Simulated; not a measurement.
The numbers below are computed, except where a source is named.
Question: These are the eigenvalues of the occupied orbitals of an atom or ion with whole-number occupations (Ry). Code: a radial shooting solver on a logarithmic mesh with Libxc functionals. Model: scalar-relativistic Kohn-Sham, PBE, spin-unpolarised, spherical densities, point nucleus.

| orbital | eigenvalue |
|---|---|
| 1s | -9483.938 |
| 2s | -2407.181 |

Which element is it, and in what charge state? The configuration may be excited.

Answer: Z = 92, uranium, charge +89: U89+ in [He] 2s1. The 1s level, -4742 hartree, gives Z - s = 97.4 by -(Z - s)^2/2, which with screening and relativity narrows Z to a few neighbours, and the depths must fix Z and the occupations together.

The run behind this took 0.03 s (wall time) on one thread (processor not recorded).
